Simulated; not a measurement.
Values are calculated unless marked as measured or tabulated.
Mt, configuration [Rn] 5f14 6d7 7s2 (a chosen configuration; the ground configuration is not known). Level of theory: scalar-relativistic Kohn-Sham, r2SCAN, spin-polarised, spherical densities, finite nucleus; open shells are filled with parallel spins first (spin-orbit coupling, left out, can overturn this in heavy ions); meta-GGA in the generalised Kohn-Sham scheme; Fermi nuclear charge, rms radius 6.02 fm (estimated from 0.836 A^(1/3) + 0.57 fm) (a radial shooting solver on a logarithmic mesh with Libxc functionals).

Radial electron density D(r) = 4 pi r^2 rho(r):

r (bohr),D(r) (e/bohr),spin D(r)
0.000542,29.68,0.0000575
0.0007405,42.03,0.0000797
0.001012,58.29,0.000107
0.001382,78.79,0.000137
0.001888,103.0,0.000162
0.0026,129.7,0.000166
0.003552,153.0,0.000117
0.004853,167.6,-0.0000388
0.00663,167.8,-0.000372
0.009057,154.9,-0.000923
0.01247,143.1,-0.00149
0.01704,156.0,-0.000901
0.02328,197.2,0.00449
0.0318,226.4,0.0225
0.04345,203.5,0.0607
0.05983,179.3,0.103
0.08174,215.1,0.0835
0.1117,208.6,-0.00289
0.1526,152.2,0.0404
0.2101,171.9,0.178
0.287,133.2,0.0252
0.3921,69.96,0.155
0.5357,69.85,0.370
0.7318,48.11,-0.0629
1.008,25.43,0.660
1.377,13.65,1.95
1.881,6.575,1.81
2.57,2.939,0.795
3.511,0.9653,0.154
4.835,0.1658,0.00183
6.605,0.01328,-0.00206
9.023,0.0004039,-0.000143

D(r) has 5 maxima, at r = 0.00569, 0.0326, 0.0944, 0.222, 0.515 bohr, and minima at 0.0129, 0.0579, 0.161, 0.428 bohr, inside which lie 1.78, 10.60, 30.31, 62.83 electrons.

Timing: the run behind this took 0.42 s on one thread (processor not recorded).
